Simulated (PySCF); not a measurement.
# Deuteron quadrupole couplings in `C[Si](C)(C)O[SiH]1NCCN1`

C5H16N2OSi2.
Geometry (PBE0-D3(BJ)/def2-SVP, Å), atoms numbered from 1 in this order:
```xyz
26
C5H16N2OSi2 angstrom
C     -1.932    1.870   -0.217
Si    -1.661    0.018   -0.301
C     -3.173   -0.859   -0.970
C     -1.201   -0.641    1.394
O     -0.414   -0.293   -1.381
Si     1.234   -0.168   -1.322
N      2.096   -1.373   -0.430
C      2.595   -0.851    0.830
C      2.843    0.642    0.603
N      1.775    1.105   -0.268
H     -1.010    2.362    0.131
H     -2.190    2.278   -1.206
H     -2.745    2.126    0.481
H     -3.414   -0.501   -1.983
H     -3.002   -1.945   -1.029
H     -4.051   -0.686   -0.328
H     -0.338   -0.089    1.795
H     -0.933   -1.708    1.345
H     -2.037   -0.532    2.104
H      1.632   -0.086   -2.753
H      1.916   -2.367   -0.467
H      3.533   -1.346    1.136
H      1.873   -0.984    1.661
H      3.846    0.780    0.150
H      2.844    1.176    1.569
H      1.830    2.077   -0.547
```

Level: PBE0/pcSseg-1 (PySCF, non-relativistic); Q(2H) = 0.00286 b; rigid geometry, the same for H and D, with no vibrational averaging.

Question: Rank these positions by the coupling χzz of a deuteron there, largest first.
A. H20 (Si–H hydrogen)
B. H23 (methylene hydrogen)
C. H14 (methyl hydrogen)
D. H26 (N–H hydrogen)
E. H25 (methylene hydrogen)

Answer: D (278 kHz), C (201 kHz), E (189 kHz), B (182 kHz), A (96 kHz).

Question: Give the electric field gradient Vzz (the principal value of largest size), its asymmetry and the 2H coupling at each hydrogen.

Answer: 
```tsv
atom	bonded to	bond length (Å)	Vzz (au)	η	χzz (kHz)
H11	C1	1.101	0.2974	0.03	200
H12	C1	1.101	0.2992	0.02	201
H13	C1	1.102	0.2989	0.02	201
H14	C3	1.101	0.2989	0.02	201
H15	C3	1.101	0.2992	0.02	201
H16	C3	1.102	0.2986	0.02	201
H17	C4	1.101	0.2976	0.03	200
H18	C4	1.101	0.2998	0.02	201
H19	C4	1.102	0.2992	0.02	201
H20	Si6	1.487	0.1423	0.04	96
H21	N7	1.011	0.4174	0.17	280
H22	C8	1.103	0.2818	0.04	189
H23	C8	1.109	0.2701	0.04	182
H24	C9	1.109	0.2707	0.05	182
H25	C9	1.104	0.2813	0.04	189
H26	N10	1.012	0.4143	0.17	278
```

Question: Average by the element that carries the hydrogen.

Answer: on C: 196 kHz over 13 positions, mean bond length 1.103 Å; on Si: 96 kHz over 1 position, mean bond length 1.487 Å; on N: 279 kHz over 2 positions, mean bond length 1.012 Å.

Question: How does χzz go with the bond length over the 13 C–H bonds?

Answer: A straight-line fit has a slope of -25.3 kHz for each 0.01 Å, with a correlation coefficient of -0.95, over lengths from 1.101 to 1.109 Å. The longer bonds have the smaller couplings here.

Isolated species at its PBE0-D3(BJ)/def2-SVP geometry (one conformer only). The basis is small and wasn't made for field gradients, so the couplings can be 20 % off.

Cost: the PBE0/pcSseg-1 NMR shielding run behind this (26 atoms in its input) took 99 s (wall time) on one thread of Arm Neoverse V1, with a peak memory of 1.3 GiB. The host was shared with other jobs, which can slow a run.
